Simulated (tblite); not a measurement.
Computed values, GFN2-xTB/tblite, gas phase, harmonic and unscaled. The method is semi-empirical: single wavenumbers can be off by several per cent or more. Modes of hydrogen on silicon can be 10 to 20 % off. One conformer each. Open shells enter through the occupations alone, without spin polarisation, and single modes of such species can be off by tens of per cent. Thermal functions are those of the rigid rotor and harmonic oscillator, without mixing of conformers.

Question: Order these by their ideal-gas entropy at 298.15 K and 1 bar, highest first (cal/(mol K)).
A. `FC1=C[CH+]CC=C1`
B. `CN[Si@H](C)N(C)C`
C. `N[SiH2]NC(C)(C)C`
D. `S1[SiH](O)SC=C1`
E. `CO[C](C)[C@H](C)C=O` [radical]

Answer: B (103.1), E (100.9), C (98.7), D (85.7), A (75.1).

```
             SMILES  atoms  mass (u)  symmetry number  modes under 300 cm⁻¹  ZPE (kcal/mol)  S translation (cal/(mol K))  S rotation  S vibration  S spin      S    Cp
   CN[Si@H](C)N(C)C     21    118.09                1                    11           112.8                         40.2        28.6         34.3     0.0  103.1  41.4
CO[C](C)[C@H](C)C=O     19    115.08                1                     9            98.1                         40.2        28.4         30.9     1.4  100.9  37.8
   CC(C)(C)N[SiH2]N     21    118.09                1                     8           112.1                         40.2        28.5         29.9     0.0   98.7  42.1
      O[SiH]1SC=CS1     10    135.95                1                     5            35.9                         40.7        28.3         16.8     0.0   85.7  28.8
    FC1=C[CH+]CC=C1     13     97.05                2                     1            61.6                         39.7        25.6          9.8     0.0   75.1  24.8
```

Entropies and Cp are for 298.15 K and 1 bar.

Timing: 5 timed runs behind this (GFN2-xTB harmonic vibrations; inputs of 10 to 21 atoms) needed 0.25 to 1.4 s of wall time each (median 0.51 s), on one thread of Arm Neoverse N1 or Arm Neoverse V2. The hosts were shared, so the times are rough.
